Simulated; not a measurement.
Valence configurations of Pa+ (all share [Rn]). Method: Dirac Kohn-Sham, PBE, spin-unpolarised, spherical densities, finite nucleus; open shells fill j = l - 1/2 first; Fermi nuclear charge, rms radius 5.6995 fm; computed with a radial shooting solver on a logarithmic mesh with Libxc functionals. Order these by energy: 5f1 6d1 7s1 7p1; 5f1.5 6d0.5 7s1 7p1; 5f1.5 7s2 7p0.5; 5f2 7s1.5 7p0.5; 7s1 7p3; 5f3 7s1; 5f2 7s1 7p1; 5f2 7s2; 5f1 6d1 7s2; 5f2 6d1 7s1.

Answer. From the lowest, in eV above it: 5f2 7s2 0.000; 5f2 6d1 7s1 0.887; 5f3 7s1 1.445; 5f2 7s1.5 7p0.5 1.648; 5f1 6d1 7s2 1.708; 5f1.5 7s2 7p0.5 2.128; 5f2 7s1 7p1 3.307; 5f1.5 6d0.5 7s1 7p1 4.017; 5f1 6d1 7s1 7p1 5.230; 7s1 7p3 20.919. NIST lists [Rn] 5f2 7s2 as the ground configuration; this level of theory agrees among the configurations tried. The energies are those of spherical spin-averaged densities, not of single terms.

Cost: 10 timed runs behind this took 0.24 to 0.29 s of wall time each (median 0.28 s), on one thread (processor not recorded).
